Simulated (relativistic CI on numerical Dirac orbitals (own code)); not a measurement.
Computed by Dirac-Coulomb-Breit CI, separate exchange-only KLI orbitals for each configuration, a model potential for QED, unscaled Slater integrals (own radial code, finite nucleus).

The strongest absorption lines from the ground level of an ion, among the configurations computed and to levels below about 753 eV (vacuum wavelength in Å, gf): 19.259 (3.7), 19.318 (1.7), 19.450 (9.2), 19.558 (1.7), 19.822 (6.7), 19.942 (1.6), 23.492 (0.49), 26.506 (1.3).

Which ion is it?
A. Lv⁷⁶⁺
B. Ds⁶⁸⁺
C. Lv⁷⁴⁺
D. Rf⁶²⁺

C. Lv⁷⁴⁺ has 42 electrons and the ground level 4s²4p⁶4d⁶ ³F4; the strongest line goes to 4s²4p⁶4d⁵4f ³F°4. The pattern of lines fixes the number of electrons, and along that sequence the line energies rise steadily with the charge (about as its square where n changes within one kind of shell, about linearly where n is kept but much faster in heavy ions where fine structure, which grows about as Z⁴, sets the gap, and irregularly where shells cross), which fixes Z. Configurations outside the model, such as inner-shell arrays, can give stronger lines. At this charge energies of transitions that change n are usually good to better than 1 %, and those within a shell (Δn = 0) to a few per cent.

LS names give the leading component of a level, which can be under half, so a name can repeat, a term be missing and a line seem to break the LS rules.

Time and hardware: the run behind this needed 2.3 s of wall time on one thread (processor not recorded).
